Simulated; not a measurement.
Computed with an electronic-structure code on PBE0-D4/def2-TZVP structures; ΔE is electronic, products minus reactants. CBS: MP2 limit from def2 TZ/QZ plus the TZ coupled-cluster correction, frozen cores. This one scheme is used for every species. DFT in def2-TZVPP. Elements past krypton have def2 core potentials. For In outer-core shells are correlated without core-valence functions, which leaves a few kJ/mol of doubt a bond. One conformer a species, not always the lowest.

Consider the formal exchange of groups at a C–In bond: `C[CH](F)[InH][F]` + `C=C` → `C=CC(C)F` + `[F][InH2]`.

```tsv
level	ΔE (kJ/mol)
BHLYP	-26.1
RPA@PBE/def2-TZVPP	-18.7
CCSD(T)/def2-SVP	-35.5
HF/def2-TZVPP	-35.0
```

Q: What does CCSD(T)/CBS give? (Estimate.)

A: The calculation gave: -16.0 kJ/mol. The listed levels differ from it by -10.1, -2.7, -19.5, -19.0 kJ/mol.

Largest T1 diagnostic among the species: 0.016.

In def2-TZVPP, CCSD(T) changes the Hartree–Fock value by +14.4 kJ/mol (the triples alone add +1.9 kJ/mol) and MP2 changes it by +15.9 kJ/mol. From r2SCAN to r2SCAN0 (25 % exact exchange), in def2-TZVPP and without D4, ΔE moves by −5.5 kJ/mol.

CCSD(T)/CBS has its own doubt, a few kJ/mol and more with outer-core shells, so smaller differences from it don't rank the levels.

Wall-clock times of runs on species here (4 to 12 atoms): PBE0-D4/def2-TZVPP single point (4 runs), 0.5 to 2 s each; CCSD(T)/def2-TZVPP single point (4 runs), 2.7 to 90 s each. They ran on 2 to 4 threads of various AMD EPYC and Intel Xeon processors (where recorded). Some hosts were shared, and the program was a development build.
